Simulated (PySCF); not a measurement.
## A survey of $^{19}$F NMR shifts

PySCF calculation with σ from GIAO-PBE0/pcSseg-1 and structure optimised with GFN2-xTB; gas phase, one averaged value for each set of equivalent atoms, single conformer, relativity neglected.

Shieldings were converted by a linear fit to measured shifts: $^{19}$F (scatter 6.0 ppm rms, 7.0 ppm with the 5 outliers that the fit left out vs CFCl3, solution or neat liquid, with a term for F on sp3 carbon). A few per cent of atoms miss by over 2 rms, more outside the fitted compound classes.

Q: Give the $^{19}$F shifts of `C/C=C\[C@H](OCF)C(F)F`, `Fc1cncnn1`, `FC1=CC[C@@H](F)[C@]1(F)Cl`, `CC(C)n1ncc(C(F)(F)F)n1`, `C=C(/C=C/C(F)(F)F)C(F)(F)F`, `CCn1nnc(C(F)(F)F)c1C`.

A: 
```tsv
compound	environment	δ (ppm)
[CH3:1]/[CH:2]=[CH:3]\[C@H:4]([O:5][CH2:6][F:7])[CH:8]([F:9])[F:10]	F10: fluorine of a CF2 group	-110.3
[CH3:1]/[CH:2]=[CH:3]\[C@H:4]([O:5][CH2:6][F:7])[CH:8]([F:9])[F:10]	F9: fluorine of a CF2 group	-133.7
[CH3:1]/[CH:2]=[CH:3]\[C@H:4]([O:5][CH2:6][F:7])[CH:8]([F:9])[F:10]	F7: fluorine on an sp3 carbon	-161.7
Fc1cncnn1	aryl fluorine	-90.8
[F:1][C:2]1=[CH:3][CH2:4][C@@H:5]([F:6])[C@:7]1([F:8])[Cl:9]	F8: fluorine on an sp3 carbon	-129.8
[F:1][C:2]1=[CH:3][CH2:4][C@@H:5]([F:6])[C@:7]1([F:8])[Cl:9]	F1: vinylic fluorine	-131.3
[F:1][C:2]1=[CH:3][CH2:4][C@@H:5]([F:6])[C@:7]1([F:8])[Cl:9]	F6: fluorine on an sp3 carbon	-176.7
CC(C)n1ncc(C(F)(F)F)n1	fluorine of a CF3 group (×3)	-62.2
[CH2:1]=[C:2](/[CH:3]=[CH:4]/[C:5]([F:6])([F:7])[F:8])[C:9]([F:10])([F:11])[F:12]	F10/11/12: fluorine of a CF3 group (×3)	-67.5
[CH2:1]=[C:2](/[CH:3]=[CH:4]/[C:5]([F:6])([F:7])[F:8])[C:9]([F:10])([F:11])[F:12]	F6/7/8: fluorine of a CF3 group (×3)	-69.0
CCn1nnc(C(F)(F)F)c1C	fluorine of a CF3 group (×3)	-60.9
```

Time and hardware: 6 timed runs behind this (PBE0/pcSseg-1 NMR shielding; inputs of 9 to 20 atoms) took 11 s to 2.4 min of wall time each (median 43 s), on one thread of various Arm Neoverse and Intel Xeon processors (where recorded). Some hosts were shared with other jobs.
